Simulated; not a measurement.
C2H5O2, SMILES CC(O)=[OH+], charge +1.

The structure is a stationary point at B3LYP-D3(BJ)/def2-SVP. The isomer is the one that the SMILES or the coordinates give; other isomers of the formula were not compared. Other conformers were not sampled.

Two levels are set side by side: PBE/def2-SVPD and CAM-B3LYP/def2-SVPD. Energy differences of separate SCF runs at the same geometry; the states with an electron removed or added have multiplicity 2 and 2. Differences are taken from unrounded values.

| quantity | CAM-B3LYP | PBE | PBE minus CAM-B3LYP |
|---|---|---|---|
| vertical ionisation energy (eV) | 19.91 | 19.17 | -0.74 |
| vertical electron affinity (eV) | 5.18 | 4.94 | -0.23 |
| vertical singlet–triplet gap (eV) | 6.80 | 6.58 | -0.22 |
